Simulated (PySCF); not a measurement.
The numbers are results of PBE-D3(BJ)/def2-TZVP // B3LYP-D3(BJ)/def2-SVP run with PySCF, not measurements. Isolated molecules, 0 K electronic values unless said otherwise. One relaxed conformer stands for a flexible species; it need not be the lowest. Excitations are Tamm–Dancoff values on a coarser integration grid. The basis has no diffuse functions, so Rydberg states are missing or too high.

Reference species (SMILES): `[In]([CH3])([CH3])[CH3]` (neutral, multiplicity 1).

```
Property                                        Value
-------------------------------------------  --------
HOMO–LUMO gap                                 4.22 eV
brightest of the four lowest singlets (TDA)   5.69 eV
HOMO                                         -5.85 eV
LUMO                                         -1.63 eV
```

Changed species: `C[N](C)[In]([N](C)C)[N](C)C` (3 of 3 CH3 replaced by N(CH3)2; the reference has 0 of 3 CH3 replaced by N(CH3)2).

Q: What does the change do to the HOMO–LUMO gap, brightest of the four lowest singlets (TDA), HOMO and LUMO?

A: the HOMO–LUMO gap drops by 1.57 eV, to 2.65 eV; the brightest of the four lowest singlets (TDA) drops by 1.82 eV, to 3.87 eV; the HOMO rises by 1.44 eV, to -4.41 eV; the LUMO falls by 0.13 eV, to -1.76 eV.
